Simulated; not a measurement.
The gradient vanishes at this geometry of [HfH3]+.

```xyz
4

Hf     0.0000     0.0000     0.0000
H     -0.8999     0.0000     1.5711
H     -0.9107     0.0000    -1.5649
H      1.8106     0.0000    -0.0062
```
Charge +1, spin multiplicity 1.

### Question
A frequency calculation with PBE-D3(BJ)/def2-TZVP with def2 ECPs, restricted follows. What does it show?

### Answer
First-order saddle, 576i cm⁻¹. Modes (cm⁻¹): 576i, 838, 838, 1779, 1779, 1811. The lowest imaginary mode moves mainly H2, H3, H4. Stepping along it and relaxing lowers the energy by 46.4 kJ/mol: the bonds are kept, in a shape that is pyramidal, angles summing to 299° (that point against this one: sorted bond angles differing by up to 20°), and the point group is then C3v (minimum). The finite-difference Hessian keeps the D3 coordination weights fixed. Spin–orbit coupling is left out, which matters for heavy atoms.
